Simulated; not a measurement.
C₄H₁₄O₆W, SMILES `C[O][W]([OH])([OH])([O]C)([O]C)[O]C`. The species carries charge 0 and has multiplicity 1. W: def2 effective core potential. The structure was optimised at the PBE0-D4/def2-TZVP level. It is one conformer, not always the lowest.

```xyz
25

C    -1.665    1.973    0.889
O    -0.639    1.530    0.062
W     0.211   -0.166   -0.158
O     1.004   -1.901   -0.464
O    -0.180   -0.470    1.722
O    -1.446   -1.032   -0.403
C    -2.057   -2.138    0.176
O     1.943    0.295    0.404
C     2.944   -0.351    1.121
O     0.478    0.430   -1.912
C     0.367    1.578   -2.687
H    -1.675    3.067    0.909
H    -2.633    1.621    0.510
H    -1.541    1.589    1.908
H     0.479   -2.665   -0.706
H     0.423   -0.119    2.380
H    -1.952   -2.100    1.265
H    -3.117   -2.145   -0.092
H    -1.610   -3.074   -0.188
H     3.064   -1.375    0.753
H     3.882    0.198    1.002
H     2.700   -0.391    2.191
H    -0.112    1.332   -3.639
H     1.362    1.988   -2.888
H    -0.232    2.326   -2.157
```

(1) What is the dipole moment at B3LYP/def2-TZVPP? (Estimate.)

(2) And with PBE, r2SCAN, ωB97M-V? (An estimate is asked.)

(3) Give the Mulliken charges with B3LYP, ωB97M-V, PBE in def2-TZVPP. (Best estimate.)

## Answers

(1) The calculation gave: 0.86 D, with components (-0.42, -0.10, 0.74) D in this frame, pointing from negative to positive charge.

(2) The calculation gave: PBE 0.80 D, r2SCAN 0.82 D, ωB97M-V 0.86 D.

(3) The calculation gave: 
```
atom  B3LYP  ωB97M-V    PBE
  C1  -0.10    -0.16  -0.10
  O2  -0.38    -0.37  -0.29
  W3   1.07     1.01   0.71
  O4  -0.40    -0.38  -0.35
  O5  -0.41    -0.39  -0.36
  O6  -0.34    -0.32  -0.25
  C7  -0.09    -0.15  -0.10
  O8  -0.33    -0.32  -0.24
  C9  -0.09    -0.15  -0.10
 O10  -0.32    -0.30  -0.23
 C11  -0.11    -0.17  -0.12
 H12   0.10     0.12   0.10
 H13   0.09     0.11   0.09
 H14   0.08     0.11   0.08
 H15   0.17     0.17   0.17
 H16   0.17     0.16   0.17
 H17   0.11     0.13   0.10
 H18   0.11     0.12   0.10
 H19   0.07     0.09   0.06
 H20   0.11     0.13   0.10
 H21   0.11     0.12   0.10
 H22   0.07     0.08   0.06
 H23   0.11     0.12   0.10
 H24   0.10     0.12   0.10
 H25   0.10     0.11   0.09
```

B3LYP here is the variant with VWN-RPA as its local correlation; programs differ in this.

All numbers were calculated with an electronic-structure code.

Wall times of runs on this molecule (25 atoms): PBE0-D4/def2-TZVPP single point, 3.5 s; B97M-V/def2-TZVPP single point, 5 s; wB97M-V/def2-TZVPP single point, 5.5 s; PBE0-D4/def2-TZVP relaxation, 55 s. They ran on one NVIDIA H100 GPU, with 11 threads of AMD EPYC 7R13. The hosts were shared, so the times are rough. The program was a development build.
